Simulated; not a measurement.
Reactions of B2H6OSi, SMILES `OBB[SiH3]`.

Gas-phase electronic energies from the program, PBE0-D4/def2-TZVP geometries. CCSD(T)/CBS adds triple-zeta CCSD(T) − MP2 to the extrapolated MP2 energy (def2 sets, frozen cores). This one scheme is used for every species. Functionals use def2-TZVPP. For Ga outer-core shells are correlated without core-valence functions, which leaves a few kJ/mol of doubt a bond. Scalar relativity is left out up to krypton. One conformer a species, not always the lowest. Close contacts that the SMILES don't draw, and that count in the energies: S···B 2.35 Å in `CB(C)CS`.

| reaction | B2PLYP (kcal/mol) | PBE-D4 (kcal/mol) | ωB97M-V (kcal/mol) | CCSD/CBS(def2) (kcal/mol) | CCSD(T)/CBS(def2) (kcal/mol) |
| --- | --- | --- | --- | --- | --- |
| `OBB[SiH3]` + silanol → `[SiH3]BO[SiH3]` + `BO` | -36.6 | -32.9 | -35.9 | -35.3 | -35.5 |
| `OBB[SiH3]` + `[F][AlH][NH][SiH3]` → `[SiH3]BN[SiH3]` + `O[BH][AlH][F]` | -0.7 | -3.4 | -1.3 | -0.2 | -1.0 |
| `OBB[SiH3]` + `[NH2][GaH2]` → `[SiH3][BH][GaH2]` + `NBO` | -17.4 | -18.4 | -18.4 | -17.8 | -17.6 |
| `OBB[SiH3]` + `N[SiH](Cl)Cl` → `[SiH3]N[SiH](Cl)Cl` + `BBO` | -14.9 | -9.8 | -14.9 | -15.2 | -14.8 |
| `OBB[SiH3]` + `C=C(F)S` → `OBBS` + `C=C(F)[SiH3]` | -36.5 | -33.6 | -36.3 | -36.3 | -36.6 |
| `OBB[SiH3]` + `BOC(C)F` → `BOC(F)B[SiH3]` + `CBO` | -5.3 | -4.6 | -5.7 | -4.9 | -5.1 |
| `OBB[SiH3]` + `N=C=CN` → `N=C=CNB[SiH3]` + `BO` | -42.5 | -40.8 | -41.6 | -40.8 | -41.8 |
| `OBB[SiH3]` + `CB(C)CS` → `CB(C)C[SiH3]` + `OBBS` | -40.6 | -37.6 | -40.5 | -40.2 | -40.0 |

Largest T1 diagnostic: 0.016, for `N=C=CNB[SiH3]`.

Wall times of runs on species here (5 to 16 atoms): PBE-D4/def2-TZVPP single point (23 runs), 0.4 to 3.7 s each; B97M-V/def2-TZVPP single point (18 runs), 1 to 14 s each; PBE0-D4/def2-TZVP relaxation (23 runs), 2.3 s to 2.2 min each; PBE0-D4/def2-TZVP vibrational analysis (18 runs), 11 s to 4.9 min each. They ran on 2 to 4 threads of various AMD EPYC and Arm Neoverse processors (where recorded). Some hosts were shared, so the times are rough. The program was a development build.
